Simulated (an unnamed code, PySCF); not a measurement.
Positional isomers: benzothiophene methyl+silyl. All species are isolated molecules in the gas phase. Strings in code marks are SMILES.

Quantity: electronic energy of isomers of C9H10SSi relative to `Cc1c([SiH3])sc2ccccc12`, in kJ/mol. The restricted reference of `Cc1c([SiH3])ccc2ccsc12`, `Cc1c([SiH3])ccc2sccc12`, `Cc1c([SiH3])sc2ccccc12`, `Cc1cc([SiH3])c2ccsc2c1`, `Cc1cc([SiH3])c2sccc2c1`, `Cc1cc2c([SiH3])cccc2s1`, `Cc1cc2ccc([SiH3])cc2s1`, `Cc1cc2cccc([SiH3])c2s1` and `Cc1ccc([SiH3])c2ccsc12` is unstable towards unrestricted orbitals.

Level 1: frozen-core CCSD(T)/cc-pVDZ // B3LYP-D3(BJ)/def2-SVP (unnamed code)
Level 2: PBE-D3(BJ)/def2-TZVP // B3LYP-D3(BJ)/def2-SVP (PySCF)
Level 3: B3LYP/6-311+G** // B3LYP-D3(BJ)/def2-SVP (PySCF)
Level 4: HF/STO-3G // B3LYP-D3(BJ)/def2-SVP (PySCF)

```csv
species,level 1,level 2,level 3,level 4
`Cc1c([SiH3])ccc2sccc12`,17.26,17.22,20.54,19.07
`Cc1cc2c([SiH3])cccc2s1`,7.38,8.21,6.60,3.80
`Cc1cc2cccc([SiH3])c2s1`,6.87,7.74,6.80,3.52
`Cc1ccc([SiH3])c2ccsc12`,6.10,7.07,9.10,8.00
`Cc1cc2ccc([SiH3])cc2s1`,9.26,10.43,6.18,4.31
`Cc1cc([SiH3])c2ccsc2c1`,11.63,13.09,13.24,8.63
`Cc1c([SiH3])ccc2ccsc12`,13.80,12.99,16.73,16.19
`Cc1cc([SiH3])c2sccc2c1`,11.39,12.77,13.67,9.04
```
